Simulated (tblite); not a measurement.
Calculated harmonic vibrations of the isolated species, GFN2-xTB (tblite), most abundant isotopes, no scaling. Against measured fundamentals such values can be off by several per cent, at times by over 20. Modes of hydrogen on phosphorus, silicon and sulfur can be 10 to 20 % off. One conformer each. Thermal functions are those of the rigid rotor and harmonic oscillator, without mixing of conformers.

Question: Order these by their zero-point energy, highest first (kJ/mol).
A. `Cc1ccon1`
B. `CN[SiH]1OCCO1`
C. `O=C=PC(F)=C(F)F`
D. `[H]/N=C(/C=C)C=O`
E. `C=N[SiH](OC)OC`
F. `CN(CCN)[SiH2]S`
G. `CN(C)CPCP`

Answer: G (424.6), F (400.1), B (331.5), E (316.9), A (220.1), D (210.4), C (70.1).

```
          SMILES  atoms  mass (u)  symmetry number  modes under 300 cm⁻¹  ZPE (kJ/mol)  S translation (J/(mol K))  S rotation  S vibration      S     Cp
       CN(C)CPCP     20    137.05                1                     9         424.6                      181.0       129.5        223.3  533.7  244.7
  CN(CCN)[SiH2]S     19    136.05                1                     8         400.1                      180.9       127.9        206.7  515.5  237.2
   CN[SiH]1OCCO1     16    119.04                1                     7         331.5                      179.2       122.9        162.8  464.9  197.8
  C=N[SiH](OC)OC     16    119.04                1                    10         316.9                      179.2       125.4        221.1  525.6  206.0
        Cc1ccon1     11     83.04                1                     2         220.1                      174.7       114.0         77.0  365.8  134.1
[H]/N=C(/C=C)C=O     11     83.04                1                     4         210.4                      174.7       116.8        107.8  399.3  141.8
 O=C=PC(F)=C(F)F      8    139.96                1                     5          70.1                      181.2       127.8        149.7  458.7  143.8
```

Entropies and Cp are for 500 K and 1 bar.

Cost: 4 of the runs behind this (GFN2-xTB harmonic vibrations; inputs of 11 to 19 atoms) took 0.12 to 1.6 s of wall time each, on one thread of various Arm Neoverse and Intel Xeon processors. The hosts were shared with other jobs.
